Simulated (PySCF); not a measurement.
The aim was a calculation of H12CrO6 (SMILES [OH2]->[Cr+3](<-[OH2])(<-[OH2])(<-[OH2])(<-[OH2])<-[OH2]), charge +3, quartet, geometry from GFN2-xTB (such geometries of metal compounds can be far from the true shape) with CASSCF(9,7)/STO-3G (PySCF).

Here is a job for PySCF.
```python
from pyscf import gto, scf, mcscf
import numpy

mol = gto.Mole()
mol.atom = '''
    Cr    0.00000000   -0.00000000    0.00000000
    O    -0.70752631    1.71776560   -0.96099532
    H    -1.51660669    1.80148512   -1.49585297
    H    -0.29637533    2.60015775   -0.96662397
    O     1.64509553    1.07675710    0.71349769
    H     1.70692071    1.57036233    1.55029172
    H     2.50851068    1.18874533    0.27799150
    O     1.08069021   -0.51448967   -1.71529390
    H     1.64699287   -1.29623698   -1.84125086
    H     1.12219308   -0.02210341   -2.55405848
    O    -1.08069021    0.51448967    1.71529390
    H    -1.64699287    1.29623698    1.84125086
    H    -1.12219308    0.02210341    2.55405848
    O    -1.64509553   -1.07675710   -0.71349769
    H    -1.70692071   -1.57036233   -1.55029172
    H    -2.50851068   -1.18874533   -0.27799150
    O     0.70752631   -1.71776560    0.96099532
    H     0.29637533   -2.60015775    0.96662397
    H     1.51660669   -1.80148512    1.49585297
'''
mol.basis = 'sto-3g'
mol.charge = 3
mol.spin = 3
mol.verbose = 4
mol.build()

mf = scf.ROHF(mol)
mf.kernel()
mc = mcscf.CASSCF(mf, 7, 10)
mc.fix_spin_(ss=3.75)
mc.kernel()
occ = numpy.linalg.eigvalsh(mc.fcisolver.make_rdm1(mc.ci, mc.ncas, mc.nelecas))[::-1]
ss = mc.fcisolver.spin_square(mc.ci, mc.ncas, mc.nelecas)[0]
print('natural occupations', occ.round(4), ' <S^2>', round(ss, 4))
```

The log (banner, timings and long lists left out):

```
******** <class 'pyscf.scf.rohf.ROHF'> ********
method = ROHF
initial guess = minao
damping factor = 0
level_shift factor = 0
DIIS = <class 'pyscf.scf.diis.CDIIS'>
diis_start_cycle = 1
diis_space = 8
diis_damp = 0
SCF conv_tol = 1e-09
SCF conv_tol_grad = None
SCF max_cycles = 50
direct_scf = True
direct_scf_tol = 1e-13
num. doubly occ = 39  num. singly occ = 3
Set gradient conv threshold to 3.16228e-05
init E= -1481.3149806445
  HOMO = -0.126939223399976  LUMO = -0.0803738788399746  gap/eV = 1.26711
cycle= 1 E= -1481.75104147018  delta_E= -0.436  |g|= 0.631  |ddm|= 3.51
  HOMO = -0.571848529418603  LUMO = -0.187254433134306  gap/eV = 10.46534
cycle= 2 E= -1481.88259001565  delta_E= -0.132  |g|= 0.119  |ddm|= 0.653
  HOMO = -0.609158983278699  LUMO = -0.228429683459136  gap/eV = 10.36017
cycle= 3 E= -1481.88721434424  delta_E= -0.00462  |g|= 0.0202  |ddm|= 0.114
  HOMO = -0.621148205641969  LUMO = -0.23776148507421  gap/eV = 10.43248
cycle= 4 E= -1481.88739970621  delta_E= -0.000185  |g|= 0.00269  |ddm|= 0.0269
  HOMO = -0.619732763586909  LUMO = -0.236589839838327  gap/eV = 10.42585
cycle= 5 E= -1481.88740503971  delta_E= -5.33e-06  |g|= 0.001  |ddm|= 0.00585
  HOMO = -0.619186633688501  LUMO = -0.236128332214539  gap/eV = 10.42355
cycle= 6 E= -1481.88740592308  delta_E= -8.83e-07  |g|= 0.00029  |ddm|= 0.00215
  HOMO = -0.619370948389887  LUMO = -0.236282958549239  gap/eV = 10.42436
cycle= 7 E= -1481.88740600437  delta_E= -8.13e-08  |g|= 6.78e-05  |ddm|= 0.000636
  HOMO = -0.619372660797561  LUMO = -0.236281564714433  gap/eV = 10.42444
cycle= 8 E= -1481.88740600879  delta_E= -4.41e-09  |g|= 1.19e-05  |ddm|= 0.000145
  HOMO = -0.619371845825735  LUMO = -0.236280563990975  gap/eV = 10.42444
cycle= 9 E= -1481.88740600892  delta_E= -1.36e-10  |g|= 6.81e-07  |ddm|= 2.33e-05
  HOMO = -0.619371991338455  LUMO = -0.236280670504222  gap/eV = 10.42445
Extra cycle  E= -1481.88740600892  delta_E= -1.36e-12  |g|= 2.12e-07  |ddm|= 1.16e-06
converged SCF energy = -1481.88740600892
Traceback (most recent call last):
  File "input.py", line 36, in <module>
  File "site-packages/pyscf/mcscf/mc1step.py", line 870, in kernel
  File "site-packages/pyscf/mcscf/casci.py", line 875, in check_sanity
  File "site-packages/pyscf/mcscf/casci.py", line 825, in ncore
AssertionError
```

Diagnose this run.

The active electrons leave an odd number for the core. The run stops with an error: `AssertionError`. Mend: 9 active electrons.
```diff
 mf.kernel()
-mc = mcscf.CASSCF(mf, 7, 10)
+mc = mcscf.CASSCF(mf, 7, 9)
 mc.fix_spin_(ss=3.75)
```
The mended run converges to -1481.91719 Eh.
